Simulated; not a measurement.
Sg, 106 electrons, occupied as [Rn] 5f14 6d4 7s2.

Method: scalar-relativistic Kohn-Sham, PBE, spin-unpolarised, spherical densities, point nucleus; hard spherical wall at 7 bohr; computed with a radial shooting solver on a logarithmic mesh with Libxc functionals.

Energy parts (hartree):
total: -40534.2193
kinetic: 51909.4039
electron-nucleus: -106510.1304
Hartree: 14681.7954
exchange-correlation: -615.2882

Orbitals (lengths in bohr, moments of r in powers of bohr; <r^-3> diverges for s and p1/2):
orbital	occ.	eigenvalue (hartree)	<r^-3>
1s	2	-6120.023	-
2s	2	-1213.134	-
2p	6	-940.6809	89420
3s	2	-319.6560	-
3p	6	-246.4383	22980
3d	10	-197.6369	2178
4s	2	-88.17045	-
4p	6	-64.47059	6500
4d	10	-45.87215	576.0
4f	14	-27.81449	134.5
5s	2	-21.36770	-
5p	6	-13.64297	1766
5d	10	-7.07499	134.4
5f	14	-1.06618	19.73
6s	2	-3.32933	-
6p	6	-1.45734	292.7
6d	4	-0.11459	8.858
6f	0	0.32862	0.1641
7s	2	-0.23615	-
7p	0	0.00890	25.77
7d	0	0.27476	3.787

The highest occupied level is 6d at -3.118 eV. The pressure on the wall is 0.855 GPa.

The calculation behind this took 0.3 s of wall time on one thread (processor not recorded).
